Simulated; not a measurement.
Reactions of `BC[SiH2]F`.

Isolated molecules relaxed with PBE0-D4/def2-TZVP; ΔE leaves out vibrations. CCSD(T)/CBS adds triple-zeta CCSD(T) − MP2 to the extrapolated MP2 energy (def2 sets, frozen cores). This one scheme is used for every species. Functionals use def2-TZVPP. B3LYP here is the variant with VWN-RPA as its local correlation; programs differ in this. For Ge outer-core shells are correlated without core-valence functions, which leaves a few kJ/mol of doubt a bond. Scalar relativity is left out up to krypton. One conformer a species, not always the lowest.

```tsv
reaction	ωB97X-V (kcal/mol)	B3LYP-D4 (kcal/mol)	PBE-D4 (kcal/mol)	B2PLYP (kcal/mol)	CCSD(T)/CBS(def2) (kcal/mol)
`BC[SiH2]F` + `[BH2][AlH][OH]` → `B[O][AlH][BH2]` + `C[SiH2]F`	-30.3	-31.8	-29.2	-31.7	-29.9
`BC[SiH2]F` + `[NH2][GeH3]` → `BC[NH][GeH3]` + `F[SiH3]`	26.7	25.6	23.6	26.7	27.4
`BC[SiH2]F` + `BC(=C)O` → `BC(=C)O[SiH2]F` + `BC`	-18.8	-19.7	-15.6	-19.6	-19.0
`BC[SiH2]F` + `C=CCN` → `BNCC=C` + `C[SiH2]F`	-35.1	-36.6	-36.0	-36.5	-35.2
`BC[SiH2]F` + `C[NH][ZnH]` → `B[N](C)[ZnH]` + `C[SiH2]F`	-34.5	-35.6	-35.2	-35.8	-35.3
`BC[SiH2]F` + `N[SiH](O)O` → `O[SiH](O)N[SiH2]F` + `BC`	-14.7	-15.3	-13.0	-14.7	-14.5
`BC[SiH2]F` + `N=C(N)S` → `N=C(S)N[SiH2]F` + `BC`	-11.8	-12.6	-10.1	-12.3	-12.3
`BC[SiH2]F` + `BO` → `BC[SiH2]BO` + H–F	38.1	38.2	31.3	40.1	37.0
`BC[SiH2]F` + `CS[SiH2]O` → `BO[SiH2]SC` + `C[SiH2]F`	-28.3	-29.5	-27.0	-29.3	-28.2
`BC[SiH2]F` + `NBO` → `NBOC[SiH2]F` + BH₃	32.2	32.1	34.8	33.2	33.6
```

Largest T1 diagnostic: 0.016, for `B[N](C)[ZnH]`.

Wall-clock times of runs on species here (2 to 13 atoms): PBE-D4/def2-TZVPP single point (26 runs), 0.2 to 14 s each on 2 to 4 threads, plus one NVIDIA H100 GPU for 2 of the runs; PBE0-D4/def2-TZVP vibrational analysis (19 runs), 1.2 s to 6.5 min each on 2 to 4 threads. They ran on various AMD EPYC, Arm Neoverse and Intel Xeon processors (where recorded). Some hosts and some GPUs were shared with other jobs. The program was a development build.
